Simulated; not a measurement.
Polarisabilities and homonuclear dispersion coefficients (atomic units). Calculated with a radial shooting solver on a logarithmic mesh with Libxc functionals: scalar-relativistic Kohn-Sham, LB94 model potential, spin-polarised, spherical densities, finite nucleus; open shells are filled with parallel spins first (spin-orbit coupling, left out, can overturn this in heavy ions); Fermi nuclear charge, rms radius of each element as measured or else 0.836 A^(1/3) + 0.57 fm. Response by self-consistent Sternheimer equations with the Hartree and adiabatic LDA kernel, the relativistic mass of each level held fixed and spin-orbit coupling left out. For heavy and open-shell atoms this level of theory can miss by tens of per cent. "Uncoupled" leaves out the induced potential. Quadrupole and octupole values are given only where no p, d or f shell is open.

species      configuration  alpha1 (bohr^3)  alpha1, uncoupled  alpha2 (bohr^5)  alpha3 (bohr^7)     C6     C8  recommended alpha1
Zn           [Ar] 3d10 4s2            28.20              49.66            189.3             2353  179.8   6855       38.67 +/- 0.3
Fm           [Rn] 5f12 7s2            79.57              139.5                -                -  982.0      -          113 +/- 20
Po                [Hg] 6p4            42.10              66.43                -                -      -      -            44 +/- 4
Pt       [Xe] 4f14 5d9 6s1            30.89              58.34                -                -  283.2      -            48 +/- 4
S+            [Ne] 3s2 3p3            11.17              17.65                -                -  55.48      -                   -
Ga2+         [Ar] 3d10 4s1            7.886              10.79            19.52            105.4  23.07  355.6                   -
W2+          [Xe] 4f14 5d4            12.42              18.12                -                -  74.83      -                   -

Recommended values: Schwerdtfeger and Nagle, table of static dipole polarisabilities (2023 update), measured or computed.

Cost: 7 timed runs behind this took 0.39 to 2 s of wall time each (median 1.2 s), on one thread (processor not recorded).
